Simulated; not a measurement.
`[SiH3][GaH][CH]=S` and `[OH][GaH][CH]=S` differ in one atom or group.

PBE0-D4/def2-TZVP geometries, multiplicity 1. Each molecule was computed in one conformer, which needn't be the lowest. `[SiH3][GaH][CH]=S` holds a close contact that its SMILES doesn't draw: S···Ga 2.59 Å.

Scalar relativity is left out up to krypton.

```tsv
property	`[SiH3][GaH][CH]=S`
HOMO energy (PBE0/def2-TZVPP) / eV	-6.86
HOMO–LUMO gap (PBE0/def2-TZVPP) / eV	4.02
LUMO energy (ωB97M-V/def2-TZVPP) / eV	-0.63
size of the dipole moment (PBE/def2-TZVPP) / D	1.34
HOMO–LUMO gap (B3LYP/def2-TZVPP) / eV	3.62
HOMO–LUMO gap (PBE/def2-TZVPP) / eV	1.95
```

Problem. What does the change do to each property? (Estimate.)

Solution. The program gave:
```
                                      property  `[OH][GaH][CH]=S`  shift
            HOMO energy (PBE0/def2-TZVPP) / eV              -6.34   0.52
          HOMO–LUMO gap (PBE0/def2-TZVPP) / eV               3.36  -0.66
         LUMO energy (ωB97M-V/def2-TZVPP) / eV              -0.86  -0.23
size of the dipole moment (PBE/def2-TZVPP) / D               1.56   0.22
         HOMO–LUMO gap (B3LYP/def2-TZVPP) / eV               2.95  -0.67
           HOMO–LUMO gap (PBE/def2-TZVPP) / eV               1.29  -0.66
```

With PBE0 the HOMO rises by 0.52 eV and the LUMO falls by 0.14 eV, so the gap narrows by about 0.66 eV. PBE moves the HOMO by 0.61 eV and ωB97M-V by 0.45 eV. The zero-point energy changes by -28.4 kJ/mol with -6 modes. Dipoles are sizes alone; their direction can turn.

B3LYP here is the variant with VWN-RPA as its local correlation; programs differ in this.

Wall-clock times of runs on species here (7 to 9 atoms): PBE0-D4/def2-TZVPP single point (2 runs), 3.3 to 3.7 s each; B97M-V/def2-TZVPP single point (2 runs), 7.5 to 8 s each; wB97M-V/def2-TZVPP single point (2 runs), 11 to 13 s each; PBE0-D4/def2-TZVP relaxation (2 runs), 59 to 69 s each; PBE0-D4/def2-TZVP vibrational analysis (2 runs), 87 s to 2.1 min each. They ran on 2 to 4 threads of Intel Xeon Platinum 8259CL or Intel Xeon Platinum 8488C. The hosts were shared with other jobs. The program was a development build.
